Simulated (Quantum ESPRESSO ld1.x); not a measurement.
Values are calculated unless marked as measured or tabulated.
All-electron atom: Po15+ in [Xe] 4f14 5d1 (the NIST ground configuration). Code: ld1.x of Quantum ESPRESSO 7.5. Model: Dirac Kohn-Sham, BLYP, spin-unpolarised, spherical densities, point nucleus; open shells are shared between the two j in proportion to 2j + 1.

Spin-orbit splittings of the eigenvalues, e(l+1/2) - e(l-1/2), with zeta = 2 splitting/(2l+1) and mean radii in bohr:

| shell | occ. | splitting (eV) | zeta (eV) | <r> j=l-1/2 | <r> j=l+1/2 |
|---|---|---|---|---|---|
| 2p | 6 | 2458 | 1639 | 0.05290 | 0.06207 |
| 3p | 6 | 552.7 | 368.5 | 0.1586 | 0.1753 |
| 3d | 10 | 116.8 | 46.71 | 0.1520 | 0.1570 |
| 4p | 6 | 137.8 | 91.89 | 0.3695 | 0.4040 |
| 4d | 10 | 25.84 | 10.33 | 0.4058 | 0.4166 |
| 4f | 14 | 6.146 | 1.756 | 0.4190 | 0.4245 |
| 5p | 6 | 32.49 | 21.66 | 0.8074 | 0.8709 |
| 5d | 1 | 5.457 | 2.183 | 0.9582 | 0.9770 |

The run behind this took 1.2 s of wall time on one thread (processor not recorded).
